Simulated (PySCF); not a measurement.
This PySCF input asks for the NMR shieldings of SMILES O=CO/C=C1\C[Se]CS1, C5H6O2SSe; the geometry comes from GFN2-xTB.

```python
import basis_set_exchange as bse
import numpy as np
from pyscf import gto, dft
from pyscf.prop import nmr

atoms = """
O     3.759976   -0.820269    0.689892
C     3.292961    0.248686    0.436527
O     2.011446    0.528328    0.209486
C     1.100696   -0.508632    0.271469
C    -0.199891   -0.289389    0.076866
C    -0.783495    1.050566   -0.219574
Se   -2.566417    1.144541    0.606705
C    -2.855577   -0.668555   -0.073894
S    -1.332044   -1.632784    0.189766
H     3.867435    1.184805    0.348649
H     1.516454   -1.486044    0.471257
H    -0.915326    1.189235   -1.297477
H    -0.153307    1.848105    0.173145
H    -3.080884   -0.627749   -1.141005
H    -3.666442   -1.152855    0.466481
"""
names = dict.fromkeys(["O", "C", "Se", "S", "H"], "pcSseg-1")
basis = {el: gto.basis.parse(bse.get_basis(n, elements=[el], fmt="nwchem")) for el, n in names.items()}
mol = gto.M(atom=atoms, basis=basis, charge=0, verbose=0)
mf = dft.RKS(mol, xc="PBE0")
mf.grids.level = 2
mf.grids.alignment = dft.numint.BLKSIZE   # the property module wants whole blocks of grid points
mf.conv_tol = 1e-9
mf.kernel()

calc = nmr.RKS(mf)   # GIAO
C = mf.mo_coeff
Co = C[:, mf.mo_occ > 0]
resp = mf.gen_response(singlet=True, hermi=2)
def vind(x):   # induced exchange potential for any number of trial vectors
    d = np.einsum("pi,xij,qj->xpq", C, 2 * x.reshape(-1, C.shape[1], Co.shape[1]), Co, optimize=True)
    return np.einsum("xpq,pi,qj->xij", resp(d - d.transpose(0, 2, 1)), C, Co, optimize=True).ravel()
mo1, _ = nmr.rhf.solve_mo1(calc, with_cphf=vind)
sigma = calc.kernel(mo1)
for i, s in enumerate(sigma):   # ppm
    w = np.linalg.eigvalsh((s + s.T) / 2)
    print("%2d %-2s iso %8.1f  s11 %8.1f  s22 %8.1f  s33 %8.1f" % (i, mol.atom_pure_symbol(i), w.mean(), *w))
```

Q: What does it print?

A: 
```
 0 O  iso   -104.2  s11   -389.8  s22   -226.0  s33    303.3
 1 C  iso     27.0  s11    -79.3  s22     73.6  s33     86.8
 2 O  iso     77.7  s11    -97.5  s22    113.7  s33    216.9
 3 C  iso     57.9  s11    -36.7  s22     84.0  s33    126.3
 4 C  iso     44.9  s11    -32.1  s22     66.5  s33    100.2
 5 C  iso    146.2  s11    108.4  s22    158.0  s33    172.0
 6 Se iso   1345.4  s11    809.7  s22   1288.7  s33   1937.8
 7 C  iso    142.9  s11     98.3  s22    156.7  s33    173.8
 8 S  iso    391.0  s11    229.5  s22    367.2  s33    576.1
 9 H  iso     23.7  s11     18.7  s22     24.5  s33     27.8
10 H  iso     23.8  s11     18.0  s22     22.6  s33     30.8
11 H  iso     27.9  s11     21.0  s22     26.7  s33     36.0
12 H  iso     27.5  s11     20.8  s22     26.7  s33     34.9
13 H  iso     27.2  s11     19.3  s22     26.1  s33     36.0
14 H  iso     27.9  s11     21.9  s22     25.2  s33     36.6
```

These numbers come from an equivalent density-fitted implementation of the same equations, which agrees with the script to about 0.01 ppm for H and up to a few tenths of a ppm for heavy atoms, so last digits may differ.

Relativistic effects, spin–orbit coupling among them, are left out; they matter for Se and for the light atoms bonded to it.

Size and cost of the density-fitted run: 214 basis functions, 72 s wall time on 1 thread of an Intel Xeon, shared host; peak memory 1 GiB.
